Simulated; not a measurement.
Reaction (redistribution): `PBS` + `C#[C][Al]([NH2])[NH2]` → `C#CBP` + `[NH2][Al]([NH2])[SH]`

Calculated with an electronic-structure code (gas phase, PBE0-D4/def2-TZVP geometries, no zero-point term in ΔE). CBS: MP2 limit from def2 TZ/QZ plus the TZ coupled-cluster correction, frozen cores. Functionals use def2-TZVPP. One conformer a species, not always the lowest.

`PBS`:

```xyz
7

P    -0.806   -1.055    0.233
B     0.780   -0.082   -0.107
S     1.137    1.555    0.471
H    -1.771   -0.028    0.088
H    -0.979   -1.635   -1.046
H     1.697   -0.629   -0.641
H    -0.057    1.875    1.002
```

`C#[C][Al]([NH2])[NH2]`:

```xyz
10

C     0.548    1.591   -2.254
C     0.313    0.907   -1.284
Al   -0.059   -0.172    0.244
N     0.405    0.420    1.838
N    -0.856   -1.728    0.015
H     0.756    2.194   -3.109
H     0.264   -0.052    2.715
H     0.860    1.306    1.987
H    -1.128   -2.081   -0.888
H    -1.104   -2.384    0.736
```

`C#CBP`:

```xyz
8

C     1.682   -1.248   -0.866
C     0.700   -0.859   -0.277
B    -0.510   -0.354    0.457
P    -1.363    1.234   -0.062
H     2.547   -1.599   -1.380
H    -1.032   -1.028    1.294
H    -0.277    2.089   -0.352
H    -1.748    1.766    1.188
```

`[NH2][Al]([NH2])[SH]`:

Cartesian coordinates in Å:
```
N 1.538 -0.108 -0.228
Al -0.199 -0.098 0.090
N -1.165 1.367 -0.082
S -1.230 -1.924 0.722
H 2.155 -0.875 -0.025
H 2.057 0.662 -0.617
H -2.169 1.392 -0.023
H -0.801 2.292 -0.240
H -0.187 -2.709 0.402
```

Task: Is it downhill or uphill in electronic energy at CCSD(T)/CBS, and by how much? (Best estimate.)

Result: The calculation gave: Downhill: ΔE = -2.0 kcal/mol.

Task: What do these levels give: r2SCAN0-D4, PBE-QIDH, PBE, PBE0, r2SCAN0, BHLYP, CAM-B3LYP, MP2/def2-SVP, CCSD(T)/def2-SVP, CCSD(T)/def2-TZVPP, MP2/def2-QZVPP, CCSD/CBS(def2)? (An estimate is asked.)

Result: Computed: r2SCAN0-D4 -3.3, PBE-QIDH -2.6, PBE -3.1, PBE0 -3.2, r2SCAN0 -3.3, BHLYP -3.3, CAM-B3LYP -2.8, MP2/def2-SVP -0.1, CCSD(T)/def2-SVP 0.6, CCSD(T)/def2-TZVPP -1.4, MP2/def2-QZVPP -2.0, CCSD/CBS(def2) -2.3 kcal/mol.

Largest T1 diagnostic among the species: 0.017.

At CCSD(T), def2-SVP lies +2.6 kcal/mol from the extrapolated value and def2-TZVPP +0.6 kcal/mol. In def2-TZVPP, CCSD(T) changes the Hartree–Fock value by +2.1 kcal/mol (the triples alone add +0.3 kcal/mol) and MP2 changes it by +1.9 kcal/mol.

Wall times of runs on species here (7 to 10 atoms): CCSD(T)/def2-SVP single point (4 runs), 1.2 to 6.5 s each; PBE0-D4/def2-TZVPP single point (4 runs), 1.6 to 4.6 s each; r2SCAN0-D4/def2-TZVPP single point (4 runs), 2.8 to 7.5 s each; PBE0-D4/def2-TZVP relaxation (4 runs), 15 to 50 s each; CCSD(T)/def2-TZVPP single point (4 runs), 33 s to 9.6 min each; PBE0-D4/def2-TZVP vibrational analysis (4 runs), 61 s to 3.5 min each. They ran on 2 to 4 threads of various Arm Neoverse and Intel Xeon processors. The hosts were shared, and the program was a development build.
